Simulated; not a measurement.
Someone proposes this structure and relaxes it. F2H4OSi2 (intended: SMILES F[SiH2]O[SiH2]F), bond O3-Si4 stretched by 1.4 A.

```xyz
9

F      3.4441    -0.8182     0.0825
Si     1.8942    -0.1641     0.1947
O      0.7810    -1.2105    -0.5974
Si    -2.0280     0.1162    -0.2929
F     -2.5260     0.0538     1.3184
H      1.5412    -0.0266     1.6171
H      1.8927     1.1602    -0.4479
H     -2.0036     1.5130    -0.7585
H     -2.9956    -0.6239    -1.1160
```
Charge 0, spin multiplicity 1.

Question: What does the optimisation end at, by B3LYP (VWN5)/def2-TZVP, restricted?

Answer: After 41 energy evaluations the energy has fallen by 129.6 kcal/mol and the intended bonds are there. Against the start: Newly counted as bonds: O3–Si4 (3.12 → 1.62 Å). The end point: very flat minimum (lowest mode 19 cm⁻¹; its symmetry is not resolved).

Final geometry:
```xyz
9

F      2.0210    -1.4010    -0.2046
Si     1.5733     0.0566     0.2784
O      0.0280     0.3126    -0.1520
Si    -1.5644     0.0443    -0.3276
F     -2.1825    -0.4003     1.0790
H      1.7055     0.0998     1.7443
H      2.4241     1.0381    -0.4136
H     -2.2135     1.3046    -0.7229
H     -1.7916    -1.0548    -1.2809
```

Bonds are judged by distance (1.2 times the sum of covalent radii, 1.32 for bridging hydrogen, 1.5 where pieces are held stiffly; atoms across a flat four-ring of two O, N, S or halogen bridges, and doubly bridged s-block atoms, are not joined).
